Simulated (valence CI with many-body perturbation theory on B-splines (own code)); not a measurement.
# Mt102+: calculated level list

Computed by configuration interaction combined with many-body perturbation theory (CI+MBPT): five valence electrons over a frozen Dirac-Fock core [He], radial functions for each j: 11 s, 11 p, 10 d, 8 f, 5 g, 2 h, with the one-electron correlation potential Σ1, the two-electron term Σ2, the three-electron term Σ3, Breit, model QED; selected CI, second order for the rest, scaled by the run's own slope (own B-spline code, finite nucleus).

No measured spectrum was set against this ion. As an estimate, large intervals hold to a few tenths of a per cent, small ones and those within an open d or f shell to about a per cent. Among the levels kept, up to 4900 cm⁻¹ of a level comes from second order outside the variational space, and about a tenth of that is noise between levels of different J, which matters for small intervals.

Levels 1 to 45 of 109, with energies above the lowest level, (2s^2 2p1/2^2 2p3/2) J=3/2. "Leading %" is the weight of the configuration and term that name the level; weights of strongly mixed levels are sums over their largest components and can fall short. In the jj column 3d3/2^4 stands for four electrons in 3d with j = 3/2. Lifetimes count E1, E2, E3, M1 and M2 decay at the calculated energies, and are blank where another channel may lead or the interval is too uncertain; long ones can be off by a factor of two.

```tsv
No.	Configuration	Term	J	E (Ry)	Leading %	Lifetime	Second component	Leading jj
1	2s2.2p3	2P°	3/2	0.0	50		28 % 2s2.2p3 2D°	2s^2 2p1/2^2 2p3/2 (100 %)
2	2s2.2p3	4S°	3/2	702.2	56	146 fs	44 % 2s2.2p3 2D°	2s^2 2p1/2 2p3/2^2 (100 %)
3	2s2.2p3	2D°	5/2	703.2	100	729 fs		2s^2 2p1/2 2p3/2^2 (100 %)
4	2s2.2p3	2P°	1/2	711.2	100	273 fs		2s^2 2p1/2 2p3/2^2 (100 %)
5	2s.2p4	4P	5/2	748.1	68	4.73 fs	32 % 2s.2p4 2D	2s 2p1/2^2 2p3/2^2 (100 %)
6	2s.2p4	2S	1/2	762.3	66	1.45 fs	23 % 2s.2p4 4P	2s 2p1/2^2 2p3/2^2 (100 %)
7	2s.2p4	2P	3/2	762.5	55	744 as	34 % 2s.2p4 2D	2s 2p1/2^2 2p3/2^2 (100 %)
8	2s2.2p2.3s	4P	1/2	1338.1	45	533 as	33 % 2s2.2p2.3s 2S	2s^2 2p1/2^2 3s (100 %)
9	2s2.2p2.3p	2P°	1/2	1352.0	48	35.3 fs	37 % 2s2.2p2.3p 4D°	2s^2 2p1/2^2 3p1/2 (100 %)
10	2s2.2p3	2P°	3/2	1417.9	50	50.9 fs	28 % 2s2.2p3 2D°	2s^2 2p3/2^3 (99 %)
11	2s.2p4	4P	3/2	1456.0	88	1.49 fs	8 % 2s.2p4 2D	2s 2p1/2 2p3/2^3 (100 %)
12	2s.2p4	2D	5/2	1458.7	68	1.51 fs	32 % 2s.2p4 4P	2s 2p1/2 2p3/2^3 (100 %)
13	2s.2p4	2D	3/2	1469.2	58	632 as	41 % 2s.2p4 2P	2s 2p1/2 2p3/2^3 (100 %)
14	2s.2p4	2P	1/2	1469.4	66	626 as	34 % 2s.2p4 4P	2s 2p1/2 2p3/2^3 (100 %)
15	2p5	2P°	3/2	1520.2	99	505 as		2p1/2^2 2p3/2^3 (99 %)
16	2s2.2p2.3p	2P°	3/2	1560.0	37	8.11 fs	19 % 2s2.2p2.3p 4D°	2s^2 2p1/2^2 3p3/2 (100 %)
17	2s2.2p2.3d	2D	3/2	1570.3	44	750 as	31 % 2s2.2p2.3d 4F	2s^2 2p1/2^2 3d3/2 (100 %)
18	2s2.2p2.3d	2D	5/2	1613.4	38	136 as	17 % 2s2.2p2.3d 4D	2s^2 2p1/2^2 3d5/2 (100 %)
19	2s2.2p2.4s	4P	1/2	2022.5	45	792 as	33 % 2s2.2p2.4s 2S	2s^2 2p1/2^2 4s (100 %)
20	2s2.2p2.4p	2P°	1/2	2027.9	48	1.30 fs	37 % 2s2.2p2.4p 4D°	2s^2 2p1/2^2 4p1/2 (100 %)
21	2s2.2p2.3s	4P	3/2	2044.1	88	919 as	9 % 2s2.2p2.3s 2P	2s^2 2p1/2 2p3/2 3s (100 %)
22	2s2.2p2.3s	2D	5/2	2044.9	66	815 as	34 % 2s2.2p2.3s 4P	2s^2 2p1/2 2p3/2 3s (100 %)
23	2s2.2p2.3s	2P	1/2	2045.4	67	400 as	33 % 2s2.2p2.3s 4P	2s^2 2p1/2 2p3/2 3s (100 %)
24	2s2.2p2.3s	2D	3/2	2046.0	64	422 as	35 % 2s2.2p2.3s 2P	2s^2 2p1/2 2p3/2 3s (100 %)
25	2s2.2p2.3p	4P°	1/2	2057.4	50	43.5 fs	28 % 2s2.2p2.3p 4D°	2s^2 2p1/2 2p3/2 3p1/2 (100 %)
26	2s2.2p2.3p	4D°	3/2	2057.6	52	41.3 fs	24 % 2s2.2p2.3p 2D°	2s^2 2p1/2 2p3/2 3p1/2 (100 %)
27	2s2.2p2.3p	2F°	5/2	2057.9	51	39.6 fs	30 % 2s2.2p2.3p 2D°	2s^2 2p1/2 2p3/2 3p1/2 (100 %)
28	2s2.2p2.3p	2P°	3/2	2066.0	43	20.1 fs	22 % 2s2.2p2.3p 2D°	2s^2 2p1/2 2p3/2 3p1/2 (99 %)
29	2s.2p3.3s	4P°	5/2	2085.3	50	1.05 fs	23 % 2s.2p3.3s 6S°	2s 2p1/2^2 2p3/2 3s (100 %)
30	2s.2p3.3s	2P°	3/2	2089.4	35	445 as	21 % 2s.2p3.3s 4S°	2s 2p1/2^2 2p3/2 3s (99 %)
31	2s.2p3.3s	2P°	1/2	2098.1	44	325 as	28 % 2s.2p3.3s 4D°	2s 2p1/2^2 2p3/2 3s (100 %)
32	2s.2p3.3s	2P°	3/2	2099.9	41	570 as	20 % 2s.2p3.3s 4S°	2s 2p1/2^2 2p3/2 3s (99 %)
33	2s.2p3.3p	2D	5/2	2099.9	28	308 as	19 % 2s.2p3.3p 4D	2s 2p1/2^2 2p3/2 3p1/2 (100 %)
34	2s.2p3.3p	4P	3/2	2100.5	30	761 as	18 % 2s.2p3.3p 6P	2s 2p1/2^2 2p3/2 3p1/2 (100 %)
35	2s.2p3.3p	2D	3/2	2111.7	36	314 as	20 % 2s.2p3.3p 4F	2s 2p1/2^2 2p3/2 3p1/2 (99 %)
36	2s.2p3.3p	2P	1/2	2111.8	37	243 as	19 % 2s.2p3.3p 4P	2s 2p1/2^2 2p3/2 3p1/2 (100 %)
37	2s2.2p2.4p	2P°	3/2	2113.7	36	4.80 fs	19 % 2s2.2p2.4p 4D°	2s^2 2p1/2^2 4p3/2 (99 %)
38	2s2.2p2.4d	2D	3/2	2117.6	44	1.40 fs	31 % 2s2.2p2.4d 4F	2s^2 2p1/2^2 4d3/2 (99 %)
39	2s2.2p2.4d	2D	5/2	2136.0	38	314 as	17 % 2s2.2p2.4d 4D	2s^2 2p1/2^2 4d5/2 (100 %)
40	2s2.2p2.4f	2F°	5/2	2137.5	43	595 as	29 % 2s2.2p2.4f 4G°	2s^2 2p1/2^2 4f5/2 (100 %)
41	2s2.2p2.4f	2F°	7/2	2145.7	38	621 as	17 % 2s2.2p2.4f 2G°	2s^2 2p1/2^2 4f7/2 (100 %)
42	2s.2p4	4P	1/2	2179.0	43	734 as	34 % 2s.2p4 2S	2s 2p3/2^4 (100 %)
43	2p5	2P°	1/2	2228.8	100	375 as		2p1/2 2p3/2^4 (100 %)
44	2s2.2p2.3p	4D°	5/2	2264.9	50	7.80 fs	36 % 2s2.2p2.3p 4P°	2s^2 2p1/2 2p3/2 3p3/2 (100 %)
45	2s2.2p2.3p	2P°	1/2	2265.2	38	7.70 fs	29 % 2s2.2p2.3p 4P°	2s^2 2p1/2 2p3/2 3p3/2 (100 %)
```

The ionisation energy to 2s2.2p2 3P_0 of the next ion comes out as 38299 eV (NIST: 38300 ± 500 eV (theoretical)). All 109 levels together are meant to be complete up to 2589.6 Ry.

A run of the calculation behind this took 88 s of wall time on one thread of Arm Neoverse V1. The host was shared with other jobs.
